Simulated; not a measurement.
`C[CH]([AlH2])[AlH][SiH3]` + `[AlH2][SH]` → `[AlH2][S][AlH][SiH3]` + `C[CH2][AlH2]`  (ligand exchange at the Al–C bond)

Isolated molecules relaxed with PBE0-D4/def2-TZVP; ΔE leaves out vibrations. CCSD(T)/CBS is the MP2 limit (def2-TZVPP, def2-QZVPP) plus CCSD(T) − MP2 in def2-TZVPP, frozen cores. This one scheme is used for every species. DFT in def2-TZVPP. B3LYP here is the variant with VWN-RPA as its local correlation; programs differ in this. One conformer a species, not always the lowest. Close contacts that the SMILES don't draw, and that count in the energies: H···Al 2.01 Å in `[AlH2][S][AlH][SiH3]`.

Task: Is it downhill or uphill in electronic energy at CCSD(T)/CBS, and by how much? (Estimate.)

Result: the program gave: Downhill: ΔE = -1.22 eV.

Task: What do these levels give: PBE0-D4, r2SCAN, B3LYP, HF/def2-QZVPP, SCS-MP2/def2-QZVPP, MP2/CBS(def2)? (An estimate is asked.)

Result: Computed: PBE0-D4 -1.28, r2SCAN -1.28, B3LYP -1.13, HF/def2-QZVPP -1.13, SCS-MP2/def2-QZVPP -1.20, MP2/CBS(def2) -1.26 eV.

Largest T1 diagnostic among the species: 0.013.

In def2-TZVPP, CCSD(T) changes the Hartree–Fock value by −0.05 eV (the triples alone add −0.02 eV) and MP2 changes it by −0.09 eV. The D4 term adds −0.03 eV with B3LYP and −0.01 eV with PBE0; it sums over pairs of atoms, weighted by their polarisabilities, and B3LYP, whose exchange is more repulsive, gets the larger term. From PBE to PBE0 (25 % exact exchange), in def2-TZVPP and without D4, ΔE moves by −0.04 eV.

Wall-clock times of runs on species here (5 to 15 atoms): PBE0-D4/def2-TZVPP single point (4 runs), 1.5 to 8.5 s each on 2 to 4 threads; PBE0-D4/def2-TZVP vibrational analysis (3 runs), 32 s to 4.4 min each on 2 threads; CCSD(T)/def2-QZVPP single point, 59 s on 2 threads; CCSD(T)/def2-TZVPP single point (4 runs), 5.5 s to 23 min each on 2 to 4 threads. The processor was Arm Neoverse V1 (where recorded). Some hosts were shared with other jobs. The program was a development build.
